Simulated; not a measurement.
CH4F2O2Si can be A, `O[SiH2]C(O)(F)F`, or B, `O[C@@H](F)[Si@H](O)F`.

Isolated molecules relaxed with PBE0-D4/def2-TZVP; ΔE leaves out vibrations. CBS: MP2 limit from def2 TZ/QZ plus the TZ coupled-cluster correction, frozen cores. DFT in def2-TZVPP. B3LYP here is the variant with VWN-RPA as its local correlation; programs differ in this. Each species was taken in one conformer, which may not be the lowest.

Problem. Which is lower in electronic energy at CCSD(T)/CBS, and by how much? (Estimate.)

Solution. The calculation gave: B, by 179.9 kJ/mol.

Problem. Give E(B) − E(A) in kJ/mol with PBE-D4, CCSD(T)/def2-TZVPP, CCSD/def2-TZVPP, HF/def2-TZVPP, MP2/def2-TZVPP, B3LYP, PBE0-D4. (An estimate is asked.)

Solution. The program gave: PBE-D4 -163.5, CCSD(T)/def2-TZVPP -174.8, CCSD/def2-TZVPP -176.1, HF/def2-TZVPP -171.6, MP2/def2-TZVPP -182.1, B3LYP -172.4, PBE0-D4 -166.7. None reverses the order clearly.

Problem. Does the order hold for the free energy at 298.15 K (harmonic terms from PBE0-D4)? (Best estimate.)

Solution. Computed: Yes: G(B) − G(A) = -169.4 kJ/mol, for one conformer each. Modes under 60 cm⁻¹, often nearly free rotors, make the harmonic entropy too high.

Largest T1 diagnostic: 0.012.

In def2-TZVPP, CCSD(T) changes the Hartree–Fock value by −3.2 kJ/mol (the triples alone add +1.3 kJ/mol) and MP2 changes it by −10.6 kJ/mol. At CCSD(T), def2-SVP lies +37.5 kJ/mol from the extrapolated value and def2-TZVPP +5.2 kJ/mol.

Wall-clock times of runs on species here (10 atoms): PBE-D4/def2-TZVPP single point (2 runs), 2.3 to 2.5 s each; CCSD(T)/def2-SVP single point (2 runs), 4.9 to 7.5 s each; PBE0-D4/def2-TZVP relaxation (2 runs), 35 to 37 s each; CCSD(T)/def2-TZVPP single point (2 runs), 4 to 4.1 min each. They ran on 4 threads of Arm Neoverse V1 or Arm Neoverse V2 (where recorded). Some hosts were shared, and the program was a development build.
